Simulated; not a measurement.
`O[SiH2][CH2][GeH3]` + ethanol → `OC[CH2][GeH3]` + `C[SiH2]O`  (formal exchange of groups at a Ge–C bond)

Isolated molecules relaxed with PBE0-D4/def2-TZVP; ΔE leaves out vibrations. CCSD(T)/CBS is the MP2 limit (def2-TZVPP, def2-QZVPP) plus CCSD(T) − MP2 in def2-TZVPP, frozen cores. This one scheme is used for every species. Functionals use def2-TZVPP. For Ge outer-core shells are correlated without core-valence functions, which leaves a few kJ/mol of doubt a bond. Scalar relativity is left out up to krypton. Each species was taken in one conformer, which may not be the lowest.

`O[SiH2][CH2][GeH3]`:

Cartesian coordinates in Å:
```
O -1.961 0.875 -0.073
Si -0.449 1.351 0.388
C 0.874 0.211 -0.257
Ge 0.465 -1.690 -0.001
H -2.213 0.993 -0.990
H -0.185 2.745 -0.073
H -0.466 1.310 1.870
H 1.049 0.382 -1.323
H 1.812 0.433 0.262
H -0.647 -2.125 -0.969
H 1.719 -2.541 -0.277
H 0.002 -1.944 1.444
```

`CCO`:

Cartesian coordinates in Å:
```
C 0.515 -0.750 0.080
C -0.468 0.379 0.304
O -0.204 1.506 -0.507
H 0.311 -1.583 0.757
H 1.538 -0.408 0.248
H 0.447 -1.133 -0.944
H -0.402 0.739 1.334
H -1.496 0.022 0.153
H -0.241 1.229 -1.426
```

`OC[CH2][GeH3]`:

Cartesian coordinates in Å:
```
O -0.028 2.218 -0.813
C -0.375 0.852 -0.669
C 0.500 0.251 0.402
Ge 0.136 -1.648 0.716
H -0.583 2.605 -1.494
H -0.232 0.315 -1.618
H -1.434 0.750 -0.391
H 0.357 0.790 1.342
H 1.552 0.359 0.123
H 0.373 -2.460 -0.571
H 1.062 -2.184 1.819
H -1.327 -1.849 1.154
```

`C[SiH2]O`:

Z-matrix (Å, degrees):
```
C
Si 1 1.863
H 1 1.093 2 111.0
H 1 1.094 2 110.2 3 119.8
H 1 1.093 2 111.5 3 -120.7
O 2 1.652 1 112.6 3 57.7
H 2 1.492 1 108.9 3 -179.5
H 2 1.483 1 110.6 3 -59.4
H 6 0.957 2 117.7 1 68.6
```

```json
{"level": "PBE-D4", "ΔE (kJ/mol)": "8.6"}
{"level": "r2SCAN-D4", "ΔE (kJ/mol)": "8.7"}
{"level": "ωB97X-V", "ΔE (kJ/mol)": "8.7"}
{"level": "ωB97M-V", "ΔE (kJ/mol)": "8.8"}
{"level": "r2SCAN", "ΔE (kJ/mol)": "8.3"}
{"level": "MP2/def2-TZVPP", "ΔE (kJ/mol)": "9.2"}
{"level": "CCSD(T)/def2-TZVPP", "ΔE (kJ/mol)": "9.5"}
{"level": "MP2/CBS(def2)", "ΔE (kJ/mol)": "8.2"}
```

Task: What does CCSD(T)/CBS give? (An estimate is asked.)

Result: Computed: +8.4 kJ/mol. The listed levels differ from it by 0.2, 0.3, 0.3, 0.4, -0.1, 0.8, 1.1, -0.2 kJ/mol.

Largest T1 diagnostic among the species: 0.011.

CCSD(T)/CBS has its own doubt, a few kJ/mol and more with outer-core shells, so smaller differences from it don't rank the levels.

Wall times of runs on species here (9 to 12 atoms): PBE0-D4/def2-TZVPP single point (4 runs), 2.2 to 6.5 s each; r2SCAN-D4/def2-TZVPP single point (4 runs), 3.2 to 10 s each; wB97M-V/def2-TZVPP single point (4 runs), 7 to 25 s each; B97M-V/def2-TZVPP single point (3 runs), 5.5 to 19 s each; MP2/def2-QZVPP single point (3 runs), 15 to 52 s each; CCSD(T)/def2-TZVPP single point (4 runs), 30 s to 6.7 min each. They ran on 2 to 4 threads of Arm Neoverse V1 (where recorded). Some hosts were shared, so the times are rough. The program was a development build.
